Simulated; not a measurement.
Reactions of `O[Si]([SiH3])(Cl)Cl`.

Computed with an electronic-structure code on PBE0-D4/def2-TZVP structures; ΔE is electronic, products minus reactants. CCSD(T)/CBS adds triple-zeta CCSD(T) − MP2 to the extrapolated MP2 energy (def2 sets, frozen cores). This one scheme is used for every species. Elements past krypton have def2 core potentials. For Ge, In outer-core shells are correlated without core-valence functions, which leaves a few kJ/mol of doubt a bond. Scalar relativity is left out up to krypton. Each species was taken in one conformer, which may not be the lowest. Close contacts that the SMILES don't draw, and that count in the energies: O···B 1.65 Å in `BC(O)OC`.

(1) Order these by ΔE at CCSD(T)/CBS, lowest first. (Best estimate.)
A. `O[Si]([SiH3])(Cl)Cl` + `C=C[O][AlH][F]` → `C=C[Si](O)(Cl)Cl` + `[F][AlH][O][SiH3]`
B. `O[Si]([SiH3])(Cl)Cl` + `N[SiH2][SiH](O)F` → `N[SiH2][SiH](F)[SiH3]` + `O[Si](O)(Cl)Cl`
C. `O[Si]([SiH3])(Cl)Cl` + `BC(O)OC` → `O[Si](O)(Cl)Cl` + `BC([SiH3])OC`
D. `O[Si]([SiH3])(Cl)Cl` + H–F → `O[Si](F)([SiH3])Cl` + HCl
E. `O[Si]([SiH3])(Cl)Cl` + `[F][Ge]1([F])[CH2][O]1` → `F[Si]([SiH3])(Cl)Cl` + `[OH][Ge]1([F])[CH2][O]1`
F. `O[Si]([SiH3])(Cl)Cl` + `O[SiH3]` → `O[Si](Cl)(Cl)O[SiH3]` + SiH₄
G. `O[Si]([SiH3])(Cl)Cl` + `[OH][In]([Cl])[O][SiH3]` → `[SiH3][O][In]([Cl])[O][SiH3]` + `O[SiH](Cl)Cl`

Largest T1 diagnostic: 0.015, for `[OH][In]([Cl])[O][SiH3]`.

Answers

(1) A (-45.9 kcal/mol), C (-38.2 kcal/mol), F (-31.8 kcal/mol), G (-24.4 kcal/mol), D (-10.3 kcal/mol), E (-4.8 kcal/mol), B (+0.3 kcal/mol).

Wall times of runs on species here (2 to 14 atoms): PBE0-D4/def2-TZVP relaxation (21 runs), 0.65 s to 3.7 min each on 2 to 4 threads, plus one NVIDIA H100 GPU for 3 of the runs; PBE0-D4/def2-TZVP vibrational analysis (15 runs), 1.2 s to 4.5 min each on 2 to 4 threads, plus one NVIDIA H100 GPU for one of the runs. They ran on various AMD EPYC, Arm Neoverse and Intel Xeon processors (where recorded). Some hosts and some GPUs were shared with other jobs. The program was a development build.
